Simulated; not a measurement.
Task: The mean radii <r> (bohr) of the occupied orbitals of an atom or ion are listed with their occupations. Method: scalar-relativistic Kohn-Sham, AM05, spin-polarised, spherical densities, point nucleus; computed with a radial shooting solver on a logarithmic mesh with Libxc functionals.

orbital  occ.       <r>
1s          2  0.009003
2s          2   0.03800
2p          6   0.03968
3s          2    0.1001
3p          6    0.1119
3d         10    0.1037
4s          2    0.2136
4p          6    0.2449
4d         10    0.2532
4f         14    0.2393
5s          2    0.4186
5p          6    0.4929
5d         10    0.5532
6s          2    0.8345
5f         14    0.6402
6p          6     1.048
6d         10     1.387
7p          6     2.847

Name the element and its charge. Open shells, if any, are filled with parallel spins first.

Result: Z = 116, livermorium, charge 0: Lv in [Rn] 5f14 6d10 7p6. The 1s radius gives Z: for a bare nucleus <r> = (2 gamma + 1)/(2Z) with gamma = sqrt(1 - (Z/c)^2), 0.0089 bohr for Z = 116, and screening makes it slightly larger (0.009003 here). The occupations add up to 116, and the charge is Z minus that.

The calculation behind this took 0.46 s on one thread (processor not recorded).
